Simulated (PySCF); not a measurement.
Vertical excitation energies

Compound: [Ni(CN)(CO)3]-, C4NNiO3 (charge -1 and singlet state).
SMILES: `N#[C][Ni-](<-[C-]#[O+])(<-[C-]#[O+])<-[C-]#[O+]`

The calculation used PySCF 2.14.0, density-fitted response routines, TDDFT CAM-B3LYP/def2-SVPD, vertical, gas phase, core orbitals frozen in the response. Geometry: PBE0-D3(BJ)/def2-SVP; no solvent, vibrations or thermal averaging. The geometry's basis has no diffuse functions, a weakness for an anion.

| state | E (eV) | E (hartree) | f | \|μ\| (D) | main configurations (H = HOMO, L = LUMO) |
| --- | --- | --- | --- | --- | --- |
| S1 | 4.12 | 0.1514 | 0.0000 | 0.01 | H→L+1 (71%), H-2→L+3 (11%) |
| S2 | 4.14 | 0.1521 | 0.0000 | 0.02 | H→L+2 (66%), H-1→L+3 (15%) |
| S3 | 4.38 | 0.1610 | 0.0000 | 0.05 | H-1→L+1 (46%), H-2→L+2 (24%), H-1→L+3 (9%) |
| S4 | 4.41 | 0.1621 | 0.0012 | 0.27 | H-1→L+3 (43%), H→L+2 (14%), H-2→L+2 (8%) |
| S5 | 4.41 | 0.1622 | 0.0006 | 0.19 | H-2→L+3 (46%), H→L+1 (13%) |
| S6 | 4.54 | 0.1670 | 0.0060 | 0.59 | H→L+4 (33%), H-2→L+1 (21%), H-1→L+2 (19%) |
| S7 | 4.55 | 0.1671 | 0.0056 | 0.57 | H-2→L+2 (32%), H→L+5 (32%), H-1→L+1 (18%) |
| S8 | 4.59 | 0.1688 | 0.046 | 1.63 | H→L+3 (33%), H-1→L+2 (25%), H-2→L+1 (21%) |
| S9 | 4.81 | 0.1766 | 0.0000 | 0.04 | H-1→L+4 (48%), H-2→L+5 (36%) |
| S10 | 4.86 | 0.1785 | 0.056 | 1.74 | H→L+3 (22%), H-1→L+5 (18%), H-2→L+4 (17%) |
| S11 | 5.01 | 0.1841 | 0.013 | 0.82 | H-1→L+5 (36%), H-2→L+4 (29%), H→L+4 (11%) |
| S12 | 5.02 | 0.1846 | 0.0049 | 0.51 | H-2→L+5 (30%), H-1→L+4 (27%), H→L+6 (18%) |
| S13 | 5.03 | 0.1850 | 0.0046 | 0.49 | H→L+6 (62%), H-2→L+5 (11%) |
| S14 | 5.09 | 0.1869 | 0.051 | 1.63 | H→L+5 (28%), H-2→L+2 (18%), H-1→L+1 (14%) |
| S15 | 5.10 | 0.1873 | 0.047 | 1.56 | H→L+4 (25%), H-1→L+2 (16%), H-1→L+6 (14%) |

Triplets (Tamm–Dancoff): T1 3.44 eV, H→L+3 (60%), H→L (10%); T2 3.81 eV, H→L+1 (21%), H→L+2 (20%), H-1→L+3 (19%); T3 3.81 eV, H→L+1 (27%), H-2→L+3 (18%), H→L+2 (16%); T4 3.89 eV, H-2→L+1 (34%), H-1→L+2 (32%), H→L+3 (13%).

The lowest singlet comes at 301 nm (397 kJ/mol) in the ultraviolet; it is dark (f under 0.0005); its leading configuration is HOMO→LUMO+1 (71%). The most intense listed level is S14/S15 at 5.09 eV (244 nm, f = 0.098 summed), 0.97 eV above S1. It is the last of those listed, so stronger ones may follow. S4/S5, S6/S7 and S14/S15 lie within about 0.01 eV of each other in each set; the point group C3v has degenerate representations, and within a degenerate level the listed configurations can mix freely. For S1 the Löwdin share of nickel is 49% in HOMO and 24% in LUMO+1. Weighted by f, the mean energy of these states is 4.90 eV. The oscillator strengths of these states sum to 0.236; summed over the whole spectrum of an exact calculation they would give the number of electrons, 84 (Thomas–Reiche–Kuhn). Orbital energies (eV): HOMO-3 -5.47, HOMO-2 -4.24, HOMO-1 -4.21, HOMO -3.91, LUMO 4.09, LUMO+1 4.46, LUMO+2 4.49. No detachment energy is given for this anion; states above it aren't bound, and a finite basis only mimics them. Orbitals of the list HOMO-3 to LUMO+2 that lie within 0.01 eV of each other are written together with a slash and their weights summed (≥ marks a lower bound); for degenerate orbitals outside that list single weights are arbitrary. Only the lowest 15 singlets were computed, as vertical energies without vibronic structure.

The TDDFT CAM-B3LYP/def2-SVPD run behind this (9 atoms in its input) took 77 s (wall time) on one thread of Arm Neoverse V1, with a peak memory of 1 GiB. The host was shared with other jobs, which can slow a run.
